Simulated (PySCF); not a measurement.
## Spin–spin coupling constants

Cartesian coordinates in Å; atom numbers follow the order of the lines, from 1:
```xyz
12

N     2.133    0.125   -0.006
N     0.857    0.017    0.581
C    -0.243   -0.117   -0.362
C    -1.565   -0.120    0.385
F    -1.681   -1.136    1.242
F    -2.602   -0.207   -0.464
F    -1.743    1.007    1.090
H     2.419   -0.792   -0.338
H     2.151    0.778   -0.795
H     0.720    0.826    1.182
H    -0.294    0.695   -1.113
H    -0.150   -1.077   -0.884
```

Method: B3LYP/pcJ-1 (spin–dipole term only in couplings to heteroatoms)//GFN2-xTB, PySCF 2.14.0 with density-fitted response routines; isolated molecule, single conformer, non-relativistic. Couplings are averaged over pairs made equivalent by symmetry, fast rotation or ring inversion, so a value needn't be that of the named pair in this geometry, while other rotamers aren't included; one pair stands for each set, and the list holds those of at least 1.5 Hz over up to four bonds. One-bond C–F couplings come out tens of Hz too large with common functionals.

Isotopes: $^{13}$C, $^{19}$F, $^{1}$H, $^{15}$N.

| pair | bonds | J (Hz) |
| --- | --- | --- |
| N1, N2 | 1 | ? |
| N1, H8 | 1 | -70.2 |
| N2, H10 | 1 | ? |
| C3, C4 | 1 | ? |
| C3, H11 | 1 | 144.6 |
| C4, F5 | 1 | -345.6 |
| N1, C3 | 2 | 3.1 |
| N1, H10 | 2 | -5.6 |
| N2, C4 | 2 | -2.4 |
| N2, H8 | 2 | ? |
| N2, H11 | 2 | -1.6 |
| C3, F5 | 2 | 28.2 |
| C3, H10 | 2 | 2.1 |
| C4, H11 | 2 | ? |
| F5, F6 | 2 | ? |
| H8, H9 | 2 | -2.6 |
| H11, H12 | 2 | -10.8 |
| F5, H11 | 3 | 7.7 |
| H8, H10 | 3 | 6.9 |
| H10, H11 | 3 | 7.7 |

Question: Estimate the withheld couplings, with signs.

Answer: 
- $^{1}J$(N1,N2) = -9.7 Hz (bond length 1.408 Å)
- $^{1}J$(N2,H10) = -79.7 Hz (bond length 1.018 Å)
- $^{1}J$(C3,C4) = 63.5 Hz (bond length 1.519 Å)
- $^{2}J$(N2,H8) = -1.6 Hz (mean over equivalent pairs that range from -4.6 to 1.4 Hz in this conformer)
- $^{2}J$(C4,H11) = -5.7 Hz (mean over equivalent pairs that range from -6.9 to -4.5 Hz in this conformer)
- $^{2}J$(F5,F6) = 70.0 Hz (mean over equivalent pairs that range from 52.4 to 85.9 Hz in this conformer)

Cost: the B3LYP/pcJ-1 indirect spin-spin coupling run behind this (12 atoms in its input) took 53 s of wall time on one thread of Arm Neoverse V1, with a peak memory of 0.92 GiB. The host was shared, so the time is rough.
